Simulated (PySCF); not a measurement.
AsSb3SSSe nortricyclane: computed shieldings and shifts

AsSb3SSSe nortricyclane, AsS2Sb3Se, point group Cs.

Geometry:
| atom | x (Å) | y (Å) | z (Å) |
| --- | --- | --- | --- |
| As1 | 0.778 | 1.183 | 1.264 |
| S2 | -1.331 | 1.590 | 0.667 |
| Sb3 | -2.015 | -0.067 | -0.981 |
| Sb4 | 0.573 | -0.498 | -2.129 |
| S5 | 1.809 | 1.047 | -0.709 |
| Sb6 | -0.399 | -2.256 | -0.088 |
| Se7 | 0.677 | -1.100 | 1.906 |

GIAO calculations in PySCF 2.14 on the PBE0-D3(BJ)/def2-SVP structure: isolated species, scalar relativity only through the core potential, equivalent atoms averaged; basis pcSseg-1 (def2-TZVP on Sb).

Q: Give the isotropic shieldings (ppm) with PBE0, wB97X-D.

A: 
| atoms | environment | PBE0 | wB97X-D |
| --- | --- | --- | --- |
| Se7 | selenium bonded to As, Sb | 1090 | 1178 |
| As1 | arsenic bonded to 2 S, Se | 646 | 634 |
| S2/S5 | sulfur bonded to As, Sb | 263 | 312 |
| HOMO–LUMO gap (eV) | – | 4.05 | 7.19 |

Q: And the chemical shifts, against references computed in the same way?

A: 
| atoms | nucleus, reference | PBE0 | wB97X-D |
| --- | --- | --- | --- |
| Se7 | ⁷⁷Se, Me2Se | 679 | 585 |
| As1 | ⁷⁵As, AsH3 | 1264 | 1261 |
| S2/S5 | ³³S, CS2 | 233 | 182 |

Q: Which part of the shielding of Se7 depends on the functional?

A: Diamagnetic: PBE0 2998, wB97X-D 2998 ppm; paramagnetic: PBE0 -1907, wB97X-D -1821 ppm. The diamagnetic part, set mainly by inner electrons, hardly moves; the paramagnetic part goes with low-lying magnetically allowed excitations and carries the spread.

Sb is described by an effective core potential, so it has no shielding of its own here; spin–orbit effects on the atoms bonded to it, which can be large, are absent, and the values of these neighbours are rough. Relativistic effects, spin–orbit coupling among them, are left out; they matter for As, Se and for the light atoms bonded to it.

Wall times with 7 atoms in the input: PBE0/pcSseg-1 Sb:def2-TZVP NMR shielding, 5.4 min; wB97X-D/pcSseg-1 Sb:def2-TZVP NMR shielding, 5.6 min. They ran on one thread of Intel Xeon at 2.5 GHz. Each time covers all that its run computed. The hosts were shared, so the times are rough.
